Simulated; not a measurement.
Harmonic frequencies (cm⁻¹) at PBE0-D4/def2-TZVP from the program: 58, 90, 122, 355, 367, 444, 453, 525, 591, 680, 710, 867, 906, 934, 940, 943, 945, 2201, 2214, 2218, 2227, 2231, 2232, 2235.

Q: Which molecule is it?
A. `C[AsH][SiH3]`
B. `[SiH3][AsH][SiH3]`
C. `CO[AsH][SiH3]`
D. `C[AsH]C`

A: B.

Wall-clock times of runs on species here: PBE0-D4/def2-TZVP vibrational analysis (4 runs), 80 s to 13 min each. They ran on 2 to 4 threads of Arm Neoverse V2 (where recorded). Some shared hosts; development build.
